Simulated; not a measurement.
Cu(acnac)(C3H6) (C₈H₁₄CuNO). Charge 0, multiplicity 1. Geometry PBE-D4/def2-SVP.

```
atom   x (Å)   y (Å)   z (Å)
 Cu1  -0.729  -0.631  -0.556
  O2  -0.416  -1.146   1.293
  C3   0.550  -0.655   1.982
  C4   0.642  -1.139   3.421
  C5   1.508   0.281   1.535
  C6   1.591   0.858   0.240
  C7   2.734   1.821  -0.014
  N8   0.741   0.588  -0.745
  H9   1.653  -1.534   3.649
 H10   0.451  -0.306   4.130
 H11  -0.108  -1.932   3.592
 H12   2.271   0.594   2.263
 H13   2.781   2.598   0.776
 H14   2.635   2.326  -0.995
 H15   3.706   1.285   0.003
 H16   0.967   1.094  -1.607
 C17  -2.356  -1.593  -1.224
 C18  -1.841  -0.753  -2.227
 C19  -2.437   0.584  -2.590
 H20  -3.229  -1.284  -0.623
 H21  -2.124  -2.671  -1.215
 H22  -1.186  -1.207  -2.995
 H23  -1.659   1.331  -2.848
 H24  -3.099   0.491  -3.480
 H25  -3.047   1.001  -1.764
```

The 6-31G sets use Cartesian d functions. B3LYP takes the VWN-RPA correlation.

Task: Estimate the orbital energies around the gap (eV) with HF/STO-3G, HF/6-31G, PBE-D4/def2-TZVP, r2SCAN-D4/def2-TZVP, B3LYP-D4/6-31G.

Result: 
| orbital | HF/STO-3G | HF/6-31G | PBE-D4/def2-TZVP | r2SCAN-D4/def2-TZVP | B3LYP-D4/6-31G |
| --- | --- | --- | --- | --- | --- |
| HOMO−5 | -10.13 | -12.17 | -6.07 | -6.23 | -6.79 |
| HOMO−4 | -9.77 | -11.49 | -5.83 | -5.98 | -6.52 |
| HOMO−3 | -8.82 | -11.48 | -5.82 | -5.97 | -6.45 |
| HOMO−2 | -8.15 | -10.11 | -5.60 | -5.74 | -6.30 |
| HOMO−1 | -7.17 | -8.85 | -5.00 | -5.15 | -5.57 |
| HOMO | -2.30 | -7.78 | -4.74 | -4.89 | -5.28 |
| LUMO | 4.94 | 3.49 | -1.41 | -1.24 | -0.44 |
| LUMO+1 | 5.62 | 3.84 | -1.14 | -0.97 | 0.20 |
| LUMO+2 | 8.61 | 4.14 | -0.23 | 0.39 | 1.08 |
| LUMO+3 | 10.12 | 4.36 | 0.58 | 0.99 | 1.21 |
| LUMO+4 | 13.73 | 5.15 | 0.75 | 1.50 | 2.11 |
| LUMO+5 | 14.48 | 5.37 | 0.88 | 1.64 | 2.23 |

Timing: 5 timed runs behind this (inputs of 25 atoms) took 0.9 to 15 s of wall time each (median 4 s), on 4 threads of Arm Neoverse V2. For example: B3LYP-D4/6-31G single point, 4 s; PBE-D4/def2-TZVP single point, 11 s; r2SCAN-D4/def2-TZVP single point, 15 s. Launch command: `dft run in.yaml --threads 4 --pin off --events-out ev --progress --plain --max-ram 6963MiB`. The times give a sense of scale, and aren't a controlled comparison. The hosts were shared with other jobs. The program was a development build.
